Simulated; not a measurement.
Reaction (formal exchange of groups at a C–C bond): `C=CCCCCCC` + `OCF` → `C=CC(O)F` + `CCCCCC`

Calculated with an electronic-structure code (gas phase, PBE0-D4/def2-TZVP geometries, no zero-point term in ΔE). CCSD(T)/CBS adds triple-zeta CCSD(T) − MP2 to the extrapolated MP2 energy (def2 sets, frozen cores). DFT in def2-TZVPP. One conformer a species, not always the lowest.

```
             level  ΔE (kcal/mol)  difference from CCSD(T)/CBS
         r2SCAN-D4           -3.8                         -1.1
           ωB97X-V           -3.4                         -0.7
           ωB97M-V           -3.7                         -1.0
            B2PLYP           -2.7                          0.0
     HF/def2-TZVPP           -1.8                          0.9
SCS-MP2/def2-TZVPP           -2.2                          0.5
CCSD(T)/def2-TZVPP           -2.9                         -0.2
     HF/def2-QZVPP           -1.7                          1.0
      HF/CBS(def2)           -1.7                          1.0
    CCSD/CBS(def2)           -2.5                          0.2
       CCSD(T)/CBS           -2.7                            0
```

Largest T1 diagnostic among the species: 0.012.

CCSD(T)/CBS has its own doubt, a few kJ/mol and more with outer-core shells, so smaller differences from it don't rank the levels.

Wall times of runs on species here: CCSD(T)/def2-TZVPP single point (4 runs), 7.5 to 85 s each. They ran on 2 to 4 threads of AMD EPYC 7R13 or Arm Neoverse V2 (where recorded), plus one NVIDIA H100 GPU for 2 of the runs. Some shared hosts and GPUs; development build.
